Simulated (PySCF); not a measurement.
AlH5O2, neutral, multiplicity 1. Atoms are numbered in the order given.

```xyz
8

Al     0.6262    -0.3892    -0.1367
H      1.1987    -1.0882     1.1778
H      1.5962    -0.0014    -1.3348
O     -1.0392    -0.7095    -0.5368
H     -1.3260    -1.0531    -1.3826
O     -0.0444     1.3008     0.6856
H     -0.9848     1.1338     0.4791
H      0.0442     1.3378     1.6472
```

Coordinates come from a r2SCAN-D4/def2-TZVP optimisation.

Computed with PySCF with B3LYP/def2-TZVPD.

The molecule is in vacuum.

```yaml
total_energy: -396.06051 hartree
highest_occupied_level: -7.29 eV
lowest_empty_level: -0.99 eV
orbital_gap: 6.31 eV
dipole_moment: 2.88 D
quadrupole, principal values (traceless, Buckingham form, about the centre of nuclear charge): -8.95, -3.50, 12.45 D·Å
mean_static_polarisability: 42.9 bohr³ (6.36 Å³)
polarisability_principal_values: 40.9, 43.2, 44.6 bohr³
```
